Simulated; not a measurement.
Geometry optimisation, RKS B3LYP-D4/def2-SVP.

Input:

```yaml
crystal:
  periodic: [false, false, false]
  atoms:
    - { symbol: Al, position_ang: [0.125356, 0.735381, -0.432574] }
    - { symbol: Cl, position_ang: [-0.044906, -0.107085, 2.882041] }
    - { symbol: C, position_ang: [1.870031, 0.041201, -0.946548] }
    - { symbol: H, position_ang: [1.842143, -1.052153, -1.091685] }
    - { symbol: H, position_ang: [2.194947, 0.481269, -1.906658] }
    - { symbol: H, position_ang: [2.650029, 0.269928, -0.202715] }
    - { symbol: C, position_ang: [-1.608769, 0.131714, -1.113305] }
    - { symbol: H, position_ang: [-1.824422, -0.845543, -0.639464] }
    - { symbol: H, position_ang: [-2.399146, 0.811593, -0.749084] }
    - { symbol: C, position_ang: [-1.683844, -0.010023, -2.645972] }
    - { symbol: H, position_ang: [-2.663848, -0.387447, -2.983351] }
    - { symbol: H, position_ang: [-1.521226, 0.955349, -3.155159] }
    - { symbol: H, position_ang: [-0.920973, -0.707326, -3.033249] }
    - { symbol: F, position_ang: [0.119442, 2.089799, 0.583406] }
    - { symbol: H, position_ang: [0.007886, 1.167441, 2.484618] }
basis:
  gaussian: { orbitals: def2-SVP }
hamiltonian:
  xc: b3lyp
  dispersion: d4
relax:
  f_tol: 0.03
  max_steps: 50
```

Launched with:

```bash
$ dft run input.yaml --threads 4 --pin off --max-ram 5120MiB --backend cpu --events-out ev --progress --plain --runs-dir out
```

Where does it end, and by what steps?

It converged. After 5 steps the energy has fallen by 0.114 eV; Cl2 moved furthest, 0.57 Å.

| step | energy less start (eV) | largest force component (eV/Å) | accepted |
| --- | --- | --- | --- |
| 0 | 0.0000 | 1.008 | yes |
| 1 | -0.0554 | 0.426 | yes |
| 2 | -0.0958 | 0.220 | yes |
| 3 | -0.1128 | 0.143 | yes |
| 4 | -0.1141 | 0.042 | yes |
| 5 | -0.1144 | 0.014 | yes |

```xyz
15
Properties=species:S:1:pos:R:3
Al 0.115 0.689 -0.317
Cl -0.052 -0.157 2.314
C 1.868 0.041 -0.866
H 1.871 -1.052 -1.021
H 2.167 0.499 -1.826
H 2.654 0.282 -0.132
C -1.616 0.125 -1.038
H -1.867 -0.849 -0.576
H -2.397 0.822 -0.684
C -1.670 -0.004 -2.572
H -2.649 -0.368 -2.928
H -1.490 0.963 -3.072
H -0.910 -0.707 -2.953
F 0.118 2.147 0.591
H 0.001 1.143 2.133
```

Whether the end is a true minimum wasn't checked by a vibrational analysis.

Run time: 15 s on 4 threads of Arm Neoverse V2 (shared host), peak memory 0.38 GiB.
